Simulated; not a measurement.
Question: The mean radii <r> (bohr) of the occupied orbitals of an atom or ion are listed with their occupations. Method: Dirac Kohn-Sham, relativistic LDA (MacDonald-Vosko exchange, VWN5 correlation), spin-unpolarised, spherical densities, finite nucleus; Fermi nuclear charge, rms radius of each element as measured or else 0.836 A^(1/3) + 0.57 fm; computed with a radial shooting solver on a logarithmic mesh with Libxc functionals.

| orbital | occ. | <r> |
|---|---|---|
| 1s1/2 | 2 | 0.01537 |
| 2s1/2 | 2 | 0.06386 |
| 2p1/2 | 2 | 0.05217 |
| 2p3/2 | 4 | 0.06141 |
| 3s1/2 | 2 | 0.1657 |
| 3p1/2 | 2 | 0.1562 |
| 3p3/2 | 4 | 0.1729 |
| 3d3/2 | 4 | 0.1496 |
| 3d5/2 | 6 | 0.1547 |
| 4s1/2 | 2 | 0.3592 |
| 4p1/2 | 2 | 0.3580 |
| 4p3/2 | 4 | 0.3903 |
| 4d3/2 | 4 | 0.3872 |
| 4d5/2 | 6 | 0.3968 |
| 4f5/2 | 6 | 0.3837 |
| 4f7/2 | 6 | 0.3881 |

Name the element and its charge. Open shells, if any, fill j = l - 1/2 first.

Answer: Z = 85, astatine, charge +27: At27+ in [Kr] 4d10 4f12. The 1s radius gives Z: for a bare nucleus <r> = (2 gamma + 1)/(2Z) with gamma = sqrt(1 - (Z/c)^2), 0.01511 bohr for Z = 85, and screening makes it slightly larger (0.01537 here). The occupations add up to 58, and the charge is Z minus that.

Run time: the calculation behind this took 0.09 s (wall time) on one thread (processor not recorded).
